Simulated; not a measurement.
Reaction (formal exchange of groups at the Si–C bond): `O[SiH]([GeH3])[CH2][GaH2]` + `FCI` → `O[SiH2][GeH3]` + `FC(I)[CH2][GaH2]`

Gas-phase electronic energies from the program, PBE0-D4/def2-TZVP geometries. CCSD(T)/CBS is the MP2 limit (def2-TZVPP, def2-QZVPP) plus CCSD(T) − MP2 in def2-TZVPP, frozen cores. DFT in def2-TZVPP. Elements past krypton have def2 core potentials. For Ga, Ge, I outer-core shells are correlated without core-valence functions, which leaves a few kJ/mol of doubt a bond. Scalar relativity is left out up to krypton. One conformer a species, not always the lowest. Close contacts that the SMILES don't draw, and that count in the energies: Ga···O 2.24 Å in `O[SiH]([GeH3])[CH2][GaH2]`; Ga···I 3.02 Å in `FC(I)[CH2][GaH2]`.

```json
{"level": "PBE0-D4", "ΔE (kJ/mol)": "57.2", "difference from CCSD(T)/CBS": "1.6"}
{"level": "ωB97M-V", "ΔE (kJ/mol)": "60.8", "difference from CCSD(T)/CBS": "5.2"}
{"level": "B2PLYP", "ΔE (kJ/mol)": "56.8", "difference from CCSD(T)/CBS": "1.2"}
{"level": "PBE-QIDH", "ΔE (kJ/mol)": "59.7", "difference from CCSD(T)/CBS": "4.1"}
{"level": "PBE", "ΔE (kJ/mol)": "50.0", "difference from CCSD(T)/CBS": "-5.6"}
{"level": "BLYP", "ΔE (kJ/mol)": "49.1", "difference from CCSD(T)/CBS": "-6.5"}
{"level": "r2SCANh", "ΔE (kJ/mol)": "56.1", "difference from CCSD(T)/CBS": "0.5"}
{"level": "BHLYP", "ΔE (kJ/mol)": "59.8", "difference from CCSD(T)/CBS": "4.2"}
{"level": "RPA@PBE/def2-TZVPP", "ΔE (kJ/mol)": "55.3", "difference from CCSD(T)/CBS": "-0.3"}
{"level": "SCS-MP2/def2-QZVPP", "ΔE (kJ/mol)": "56.4", "difference from CCSD(T)/CBS": "0.8"}
{"level": "CCSD(T)/CBS", "ΔE (kJ/mol)": "55.6", "difference from CCSD(T)/CBS": "0"}
```

Largest T1 diagnostic among the species: 0.013.

From BLYP to BHLYP (50 % exact exchange), in def2-TZVPP and without D4, ΔE moves by +10.7 kJ/mol. Leaving LDA and LC-ωPBE aside and taking each functional with its dispersion term where it has one, the values, not all of them listed here, spread over 9.4 kJ/mol, from PBE-D4 to BHLYP-D4.

CCSD(T)/CBS has its own doubt, a few kJ/mol and more with outer-core shells, so smaller differences from it don't rank the levels.

Wall-clock times of runs on species here (5 to 14 atoms): PBE-D4/def2-TZVPP single point (4 runs), 0.75 to 7.5 s each on 2 threads, plus one NVIDIA H100 GPU for one of the runs; MP2/def2-QZVPP single point (4 runs), 3.4 to 38 s each on 2 threads, plus one NVIDIA H100 GPU for 2 of the runs; LC-wPBE/def2-TZVPP single point (2 runs), 5.5 to 25 s each on 2 threads, plus one NVIDIA H100 GPU for one of the runs; PBE0-D4/def2-TZVP vibrational analysis (4 runs), 12 s to 3.3 min each on 2 threads, plus one NVIDIA H100 GPU for 2 of the runs. The processor was AMD EPYC 7R13 (where recorded). Some hosts and some GPUs were shared, so the times are rough. The program was a development build.
